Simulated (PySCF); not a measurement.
# Cost against result

Saddle point of CH$_{9}$BN$_{2}$, closed shell (CH₆BN ([BH2][NH][CH3]) + NH₃ → BNH₄ ([BH2][NH2]) + CH₅N ([CH3][NH2]) (still joined by a long B–N bond); bonds formed: N2–H6; dative contacts that become bonds: B1–N7; bonds broken: H6–N7; bonds weakened to dative contacts: B1–N2), PBE0-D4/def2-TZVP structure:

```json
{"atom": "B1", "x (Å)": "-0.1698", "y (Å)": "0.8145", "z (Å)": "0.6773"}
{"atom": "N2", "x (Å)": "0.5927", "y (Å)": "-0.4656", "z (Å)": "0.1125"}
{"atom": "C3", "x (Å)": "-0.1269", "y (Å)": "-1.7187", "z (Å)": "-0.0296"}
{"atom": "H4", "x (Å)": "0.4694", "y (Å)": "1.3763", "z (Å)": "1.5357"}
{"atom": "H5", "x (Å)": "-1.3166", "y (Å)": "0.5640", "z (Å)": "0.9663"}
{"atom": "H6", "x (Å)": "0.5189", "y (Å)": "0.4478", "z (Å)": "-0.8497"}
{"atom": "N7", "x (Å)": "-0.0612", "y (Å)": "1.5807", "z (Å)": "-0.7286"}
{"atom": "H8", "x (Å)": "1.5033", "y (Å)": "-0.6139", "z (Å)": "0.5270"}
{"atom": "H9", "x (Å)": "-0.3879", "y (Å)": "-2.1570", "z (Å)": "0.9393"}
{"atom": "H10", "x (Å)": "-1.0604", "y (Å)": "-1.5376", "z (Å)": "-0.5667"}
{"atom": "H11", "x (Å)": "0.4558", "y (Å)": "-2.4499", "z (Å)": "-0.5969"}
{"atom": "H12", "x (Å)": "0.5047", "y (Å)": "2.4176", "z (Å)": "-0.7538"}
{"atom": "H13", "x (Å)": "-0.9221", "y (Å)": "1.7416", "z (Å)": "-1.2329"}
```

Barriers are electronic and count from the start structure reached by relaxing down the imaginary mode.

Program: PySCF 2.14 with density fitting (its default auxiliary sets; JK sets also for MP2 and CCSD(T)). Basis: as named in each row. Cores are frozen in the correlated methods. B3LYP uses VWN-RPA correlation. Extrapolation: Hartree–Fock as exp(−7.88 √X), correlation as X^−2.97.

Times are rough, for one single point on 4 threads of a shared host (Arm Neoverse V2).

The estimate by CCSD(T) at an estimated basis limit (MP2 extrapolated from triple and quadruple zeta, plus CCSD(T) − MP2 in triple zeta) is 0.740 eV.

| method | basis | time (s) | barrier (eV) | method less estimate |
| --- | --- | --- | --- | --- |
| HF | STO-3G | under 1 | 0.741 | 0.001 |
| B3LYP-D4 | 6-31G | 3 | 0.502 | -0.237 |
| PBE0-D4 | def2-SVP | 5 | 0.537 | -0.203 |
| PBE-D4 | def2-SVP | 6 | 0.422 | -0.318 |
| MP2 | def2-QZVPP | 8 | 0.686 | -0.054 |
| SPW92 | def2-TZVPP | 15 | 0.381 | -0.359 |
| BHLYP-D4 | def2-TZVPP | 16 | 0.852 | 0.112 |
| PBE0-D4 | def2-TZVPP | 18 | 0.642 | -0.098 |
| B3LYP-D4 | def2-TZVPP | 18 | 0.717 | -0.023 |
| PBE-D4 | def2-TZVPP | 19 | 0.543 | -0.197 |
| CCSD(T) | def2-SVP | 47 | 0.693 | -0.047 |
| r2SCAN-D4 | def2-TZVPP | 51 | 0.630 | -0.110 |
| wB97M-V | def2-TZVPP | 250 | 0.726 | -0.014 |
| CCSD(T) | def2-TZVPP | 1000 | 0.742 | 0.002 |

All methods are single points on the PBE0-D4 structures.

No T1 diagnostic of these runs exceeds 0.010.

Labels in which every atom is bracketed show which atoms are joined, not bond orders.
